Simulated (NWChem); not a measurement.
System: InAsH₅F; SMILES of its parts [AsH3].[F][InH2]

The following NWChem deck was run.

```
start job
memory heap 200 mb stack 900 mb global 1100 mb
geometry units angstroms
  In    -0.727482     0.053443     0.843300
  H      0.001259    -0.672092     2.179157
  H     -2.276914    -0.165973     0.217247
  F      0.074339     1.788372     0.361142
  As     1.060653    -0.515815    -1.340283
  H      2.316087     0.166313    -0.928309
  H      0.779789     0.545039    -2.343588
  H      1.808793    -1.328548    -2.369688
end
basis spherical
  * library def2-svp
end
ecp
  In library def2-ecp
end
dft
  xc xpbe96 cpbe96
  disp vdw 4
  iterations 150
end
driver
  maxiter 120
end
task dft optimize
dft
  grid fine
  convergence energy 1d-8 density 1d-7
end
task dft freq numerical
```

Parts of the log:

```
             Northwest Computational Chemistry Package (NWChem) 7.3.0
             --------------------------------------------------------

 C1  symmetry detected

                             Geometry "geometry" -> ""
                             -------------------------

 Output coordinates in angstroms (scale by  1.889725989 to convert to a.u.)

  No.       Tag          Charge          X              Y              Z
 ---- ---------------- ---------- -------------- -------------- --------------
    1 In                  49.0000    -0.23651686     1.13133698    -0.00044998
    2 H                    1.0000    -0.83610009     1.51895261     1.52671487
    3 H                    1.0000    -0.83033945     1.54748658    -1.52196880
    4 F                    9.0000     1.68781334     0.70434178     0.00006084
    5 As                  33.0000    -0.09565601    -1.74436695    -0.00157964
    6 H                    1.0000     0.87554727    -2.03001009     1.08759799
    7 H                    1.0000     0.92288144    -2.07125687    -1.03436284
    8 H                    1.0000    -0.57633449    -3.17565114     0.01564838

 Effective nuclear repulsion energy (a.u.)     572.3110561603

                                Z-matrix (autoz)
                                --------

 Units are Angstrom for bonds and degrees for angles

      Type          Name      I     J     K     L     M      Value
      ----------- --------  ----- ----- ----- ----- ----- ----------
    1 Stretch                  1     2                       1.68582
    2 Stretch                  1     3                       1.68547
    3 Stretch                  1     4                       1.97113
    4 Stretch                  1     5                       2.87915
    5 Stretch                  5     6                       1.48699
    6 Stretch                  5     7                       1.48692
    7 Stretch                  5     8                       1.50994
    8 Bend                     1     5     6               102.91656
    9 Bend                     1     5     7               104.67683
   10 Bend                     1     5     8               158.62151
   11 Bend                     2     1     3               129.47137
   12 Bend                     2     1     4               113.37773
   13 Bend                     2     1     5               104.32419
   14 Bend                     3     1     4               113.43267
   15 Bend                     3     1     5               105.27728
   16 Bend                     4     1     5                74.68490
   17 Bend                     6     5     7                91.09631
   18 Bend                     6     5     8                91.00128
   19 Bend                     7     5     8                91.00832
   20 Torsion                  2     1     5     6         -62.06783
   21 Torsion                  2     1     5     7        -156.67695
   22 Torsion                  2     1     5     8          67.35388
   23 Torsion                  3     1     5     6         159.35307
   24 Torsion                  3     1     5     7          64.74395
   25 Torsion                  3     1     5     8         -71.22522
   26 Torsion                  4     1     5     6          48.70563
   27 Torsion                  4     1     5     7         -45.90349
   28 Torsion                  4     1     5     8         178.12734

                           NWChem Geometry Optimization
                           ----------------------------

 maximum gradient threshold         (gmax) =   0.000450
 rms gradient threshold             (grms) =   0.000300
 maximum cartesian step threshold   (xmax) =   0.001800
 rms cartesian step threshold       (xrms) =   0.001200
 fixed trust radius                (trust) =   0.300000
 source of zmatrix                         =   autoz

[...]

      ----------------------
      Optimization converged
      ----------------------

  Step       Energy      Delta E   Gmax     Grms     Xrms     Xmax
  ---- ---------------- -------- -------- -------- -------- --------
@   11   -2528.04897418 -3.9D-07  0.00009  0.00003  0.00065  0.00173
                                     ok       ok       ok       ok

                                Z-matrix (autoz)
                                --------

 Units are Angstrom for bonds and degrees for angles

      Type          Name      I     J     K     L     M      Value     Gradient
      ----------- --------  ----- ----- ----- ----- ----- ---------- ----------
    1 Stretch                  1     2                       1.72927    0.00005
    2 Stretch                  1     3                       1.72929    0.00005
    3 Stretch                  1     4                       2.02935   -0.00009
    4 Stretch                  1     5                       2.91600    0.00005
    5 Stretch                  5     6                       1.52218   -0.00001
    6 Stretch                  5     7                       1.52218   -0.00001
    7 Stretch                  5     8                       1.53829   -0.00007
    8 Bend                     1     5     6               108.47029   -0.00001
    9 Bend                     1     5     7               108.48300   -0.00000
   10 Bend                     1     5     8               142.40968    0.00000
   11 Bend                     2     1     3               136.52642    0.00001
   12 Bend                     2     1     4               110.71441    0.00000
   13 Bend                     2     1     5               103.53354   -0.00001
   14 Bend                     3     1     4               110.71470   -0.00000
   15 Bend                     3     1     5               103.49878   -0.00002
   16 Bend                     4     1     5                68.10526    0.00003
   17 Bend                     6     5     7                96.38256    0.00002
   18 Bend                     6     5     8                96.11946   -0.00000
   19 Bend                     7     5     8                96.12463   -0.00000
   20 Torsion                  2     1     5     6         -55.35689    0.00000
   21 Torsion                  2     1     5     7        -158.96202   -0.00002
   22 Torsion                  2     1     5     8          72.82272   -0.00001
   23 Torsion                  3     1     5     6         159.01362    0.00002
   24 Torsion                  3     1     5     7          55.40849    0.00000
   25 Torsion                  3     1     5     8         -72.80677    0.00001
   26 Torsion                  4     1     5     6          51.82219    0.00001
   27 Torsion                  4     1     5     7         -51.78295   -0.00001
   28 Torsion                  4     1     5     8        -179.99821   -0.00000

[...]

 Rotational Constants
 --------------------
 A=   0.234534 cm-1  (  0.337435 K)
 B=   0.040072 cm-1  (  0.057653 K)
 C=   0.035343 cm-1  (  0.050849 K)

 Temperature                      =   298.15K
 frequency scaling parameter      =   1.0000

 Zero-Point correction to Energy  =   23.036 kcal/mol  (  0.036709 au)
 Thermal correction to Energy     =   27.661 kcal/mol  (  0.044081 au)
 Thermal correction to Enthalpy   =   28.253 kcal/mol  (  0.045024 au)

 Total Entropy                    =   87.404 cal/mol-K
   - Translational                =   41.965 cal/mol-K (mol. weight = 213.8632)
   - Rotational                   =   27.963 cal/mol-K (symmetry #  =        1)
   - Vibrational                  =   17.476 cal/mol-K

 Cv (constant volume heat capacity) =   23.303 cal/mol-K
   - Translational                  =    2.979 cal/mol-K
   - Rotational                     =    2.979 cal/mol-K
   - Vibrational                    =   17.344 cal/mol-K

[normal modes left out]

 ----------------------------------------------------------------------------
 Normal Eigenvalue ||           Projected Infra Red Intensities
  Mode   [cm**-1]  || [atomic units] [(debye/angs)**2] [(KM/mol)] [arbitrary]
 ------ ---------- || -------------- ----------------- ---------- -----------
    1       -0.000 ||    0.002596           0.060         2.531       0.579
    2       -0.000 ||    0.000458           0.011         0.447       0.102
    3        0.000 ||    0.000223           0.005         0.218       0.050
    4        0.000 ||    0.000494           0.011         0.482       0.110
    5        0.000 ||    0.000011           0.000         0.010       0.002
    6        0.000 ||    0.000023           0.001         0.022       0.005
    7       98.291 ||    0.005132           0.118         5.003       1.145
    8      108.646 ||    0.029969           0.691        29.215       6.686
    9      139.620 ||    0.000429           0.010         0.418       0.096
   10      205.536 ||    0.000000           0.000         0.000       0.000
   11      306.633 ||    0.000864           0.020         0.842       0.193
   12      307.511 ||    0.000004           0.000         0.004       0.001
   13      397.187 ||    0.042430           0.979        41.363       9.466
   14      518.199 ||    0.099898           2.305        97.386      22.286
   15      531.843 ||    0.214298           4.944       208.908      47.808
   16      564.980 ||    0.045693           1.054        44.544      10.194
   17      880.140 ||    0.091025           2.100        88.735      20.307
   18      968.770 ||    0.011634           0.268        11.341       2.595
   19      974.960 ||    0.010357           0.239        10.097       2.311
   20     1755.678 ||    0.048874           1.128        47.645      10.903
   21     1773.377 ||    0.243486           5.617       237.362      54.320
   22     2137.909 ||    0.161249           3.720       157.194      35.973
   23     2217.502 ||    0.032172           0.742        31.363       7.177
   24     2234.500 ||    0.034471           0.795        33.604       7.690
 ----------------------------------------------------------------------------
```

Level: PBE-D3(BJ)/def2-SVP with def2 effective core potentials on In. def2 effective core potentials on In; no spin-orbit coupling.
